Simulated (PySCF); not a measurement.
Input for PySCF:
```python
from pyscf import gto, scf, dft

mol = gto.Mole()
mol.atom = '''
    C     0.00000000    0.00000000    0.00000000
    H     1.08014530   -0.22160089    0.00160170
    H    -0.73197963   -0.82463006   -0.00380554
    H    -0.34816567    1.04623095    0.00220384
'''
mol.basis = 'def2-tzvp'
mol.charge = 1
mol.verbose = 5
mol.build()

mf = dft.RKS(mol)
mf.xc = 'o3lyp'
mf.kernel()
mf.analyze()
```

Task: Give the HOMO-LUMO gap at the level PySCF with O3LYP/def2-TZVP.

Result: 7.11 eV

Task: What is the computed nuclear repulsion energy (O3LYP/def2-TZVP)?

Result: 9.4697 Eh

Task: Predict the number of basis functions from O3LYP/def2-TZVP.

Result: 49

Task: Give the total energy at the level O3LYP/def2-TZVP.

Result: -39.4782 Eh
